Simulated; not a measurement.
Calculated with an electronic-structure code (gas phase, PBE0-D4/def2-TZVP geometries, no zero-point term in ΔE). CCSD(T)/CBS is the MP2 limit (def2-TZVPP, def2-QZVPP) plus CCSD(T) − MP2 in def2-TZVPP, frozen cores. This one scheme is used for every species. DFT in def2-TZVPP. For Br outer-core shells are correlated without core-valence functions, which leaves a few kJ/mol of doubt a bond. Scalar relativity is left out up to krypton.

Reaction (silylene formation by 1,1-elimination): `FC([SiH3])Br` → `FCBr` + `[SiH2]`

CCSD(T)/CBS gives +219.1 kJ/mol.

**Question.** Another level gave +217.3 kJ/mol. Which?
A. MP2/def2-TZVPP
B. CCSD/def2-TZVPP
C. r2SCAN/def2-TZVPP
D. SCS-MP2/def2-TZVPP

**Answer.** D. SCS-MP2/def2-TZVPP 217.3, CCSD/def2-TZVPP 204.5, r2SCAN 235.9, MP2/def2-TZVPP 229.3 kJ/mol.

Largest T1 diagnostic among the species: 0.014.

From PBE to PBE0 (25 % exact exchange), in def2-TZVPP and without D4, ΔE moves by +5.8 kJ/mol. The D4 term adds +13.2 kJ/mol with B3LYP and +7.0 kJ/mol with PBE0; it sums over pairs of atoms, weighted by their polarisabilities, and B3LYP, whose exchange is more repulsive, gets the larger term. In def2-TZVPP, CCSD(T) changes the Hartree–Fock value by +18.7 kJ/mol (the triples alone add +5.7 kJ/mol) and MP2 changes it by +37.8 kJ/mol.

B3LYP here is the variant with VWN-RPA as its local correlation; programs differ in this.

CCSD(T)/CBS has its own doubt, a few kJ/mol and more with outer-core shells, so smaller differences from it don't rank the levels.

Wall times of runs on species here (3 to 8 atoms): PBE0-D4/def2-TZVPP single point (3 runs), 0.25 to 2.6 s each; CCSD(T)/def2-TZVPP single point (3 runs), 0.35 to 94 s each; PBE0-D4/def2-TZVP relaxation (3 runs), 1.3 to 22 s each; MP2/def2-QZVPP single point (2 runs), 5.5 to 16 s each. They ran on 2 to 4 threads of Arm Neoverse V1 (where recorded). Some hosts were shared, and the program was a development build.
